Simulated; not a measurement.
Values are calculated unless marked as measured or tabulated.
Correlation energies from several functionals, in hartree. Species: Ag [Kr] 4d10 5s1; Cr [Ar] 3d5 4s1; Ne3+ [He] 2s2 2p3. Code: a radial shooting solver on a logarithmic mesh with Libxc functionals. Model: non-relativistic Kohn-Sham, PBE, spin-polarised, spherical densities, point nucleus. Every spin shell is full or empty, so the densities are truly spherical. Functionals are evaluated on that one density, not self-consistently.

functional       Ag        Cr      Ne3+
PW92        -4.4414   -1.9372  -0.51019
VWN5        -4.4611   -1.9469  -0.51313
PZ          -4.4389   -1.9270  -0.50126
Wigner      -2.4918   -1.1087  -0.28115
Chachiyo    -4.3811   -1.9004  -0.49350
P86         -2.8016   -1.1169  -0.22237
AM05        -4.1330   -1.7754  -0.45631
OP (B88)    -2.2945  -0.96754  -0.22966
TPSS        -2.4736  -0.98359  -0.20467
SCAN        -2.4758  -0.99195  -0.20124
Tao-Mo      -2.3864  -0.92415  -0.17266

Cost: 3 timed runs behind this took 0.14 to 0.39 s of wall time each, on one thread (processor not recorded).
